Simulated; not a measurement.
Tuning the range parameter of LC-ωPBE so that −HOMO meets the ionisation energy; basis def2-SVP. System: Cr(NMe3)2Cl3 (C6H18Cl3CrN2). The state is a quartet with charge 0. Geometry: r2SCAN-D4/def2-SVP. The ionised state is a triplet, and HOMO is the level of the spin that leaves.

Geometry of the quartet:

```xyz
30

Cr   -0.008    0.005    0.008
N    -0.962    1.192   -1.546
C    -0.019    2.259   -1.942
C    -1.282    0.350   -2.720
C    -2.217    1.809   -1.061
H    -0.469    2.885   -2.735
H     0.908    1.804   -2.316
H     0.205    2.884   -1.066
H    -0.358   -0.069   -3.137
H    -1.940   -0.471   -2.403
H    -1.796    0.963   -3.485
H    -2.916    1.017   -0.761
H    -2.004    2.447   -0.195
H    -2.664    2.413   -1.873
N     0.970   -1.187    1.544
C     2.318   -0.622    1.766
C     0.215   -1.154    2.817
C     1.087   -2.597    1.112
H     2.836   -1.186    2.565
H     2.221    0.431    2.067
H     2.896   -0.687    0.835
H     0.156   -0.123    3.184
H    -0.802   -1.532    2.644
H     0.728   -1.790    3.562
H     0.081   -3.000    0.931
H     1.669   -2.652    0.184
H     1.586   -3.187    1.903
Cl   -0.122    1.770    1.438
Cl    1.542   -0.714   -1.514
Cl   -1.858   -1.256    0.194
```

At LC-ωPBE (ω = 0.30 bohr⁻¹)/def2-SVP the charge 1 triplet is spin-contaminated (final ⟨S²⟩ up to 2.14, 2.00 for a pure state).

```json
{"ω (1/bohr)": "0.1", "HOMO (eV)": "-6.22", "LUMO (eV)": "-2.61", "vertical IE (eV)": "7.51", "HOMO + IE (eV)": "1.28"}
{"ω (1/bohr)": "0.15", "HOMO (eV)": "-6.97", "LUMO (eV)": "-2.16", "vertical IE (eV)": "7.70", "HOMO + IE (eV)": "0.73"}
{"ω (1/bohr)": "0.2", "HOMO (eV)": "-7.67", "LUMO (eV)": "-1.85", "vertical IE (eV)": "7.96", "HOMO + IE (eV)": "0.29"}
{"ω (1/bohr)": "0.3", "HOMO (eV)": "-8.88", "LUMO (eV)": "-1.51", "vertical IE (eV)": "8.58", "HOMO + IE (eV)": "-0.30"}
```

Question: Where does the tuning condition hold?

Answer: Near ω = 0.25 bohr⁻¹, by linear interpolation.

Run times: 8 timed runs behind this (inputs of 30 atoms) took 6 to 10 s of wall time each (median 8.5 s), on one NVIDIA H100 GPU, with 2 threads of AMD EPYC 7R13. Launch command: `dft run in.yaml --threads 2 --pin off --events-out ev --progress --plain --max-ram 20480MiB --backend cuda --devices 0, --max-vram 18GiB`. The hosts and some GPUs were shared, and the program was a development build.
